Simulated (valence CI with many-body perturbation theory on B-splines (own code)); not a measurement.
**Basis-set convergence for Og15+**

Computed by configuration interaction combined with many-body perturbation theory (CI+MBPT): three valence electrons over a frozen Dirac-Fock core [Rn] 5f14, a basis of 7 s, 7 p, 8 d, 6 f, 4 g, 1 h functions for each j, with the one-electron correlation potential Σ1, the two-electron term Σ2, the three-electron term Σ3, Breit, model QED; selected CI, second order for the rest, scaled by the run's own slope (own B-spline code, finite nucleus).

No measured spectrum was set against this ion. As an estimate, terms of the open shell hold to 2 to 4 % of their energy, and close levels can change places. The list stops below the first excitations out of the core. The start configuration was taken from a lighter ion of the sequence.

The reference run has the lowest level (6d3/2^3) J=3/2 and an ionisation energy of 274.067 eV. Its largest variational space holds 6801 state functions.

Levels are named by their leading jj configuration (3d3/2^4 stands for four electrons in 3d with j = 3/2), which in mixed levels can hold well under half, so a name can repeat and another be missing. Letters in brackets count levels of one name in rising energy.

Changed runs:
A. basis 6 s, 6 p, 5 d, 5 f, 1 g
B. basis 5 s, 5 p, 4 d, 4 f

Excitation energies of the reference run in cm⁻¹, and shifts in cm⁻¹:

```
                    Level  Reference       A       B
(6d3/2^2 6d5/2) J=5/2 [a]      65739    -163    -494
    (6d3/2^2 6d5/2) J=3/2      72314    -105     -70
    (6d3/2^2 6d5/2) J=7/2      78402     -17    +326
    (6d3/2^2 6d5/2) J=1/2      78455     -58    +188
    (6d3/2^2 6d5/2) J=9/2      79143     +44    +672
(6d3/2^2 6d5/2) J=5/2 [b]     105731    +145   +1045
(6d3/2 6d5/2^2) J=7/2 [a]     142734    -138    -211
    (6d3/2 6d5/2^2) J=9/2     148733     -88    +152
(6d3/2 6d5/2^2) J=3/2 [a]     153327     -70     +20
    (6d3/2 6d5/2^2) J=1/2     155538     -54    +280
(6d3/2 6d5/2^2) J=5/2 [a]     158617     -35    +450
   (6d3/2 6d5/2^2) J=11/2     160479     +76   +1148
   Ionisation energy (eV)    274.067  -0.045  -0.119
```

Cost: 3 timed runs behind this took 61 to 77 s of wall time each, on one thread of Arm Neoverse V2. The hosts were shared, so the times are rough.
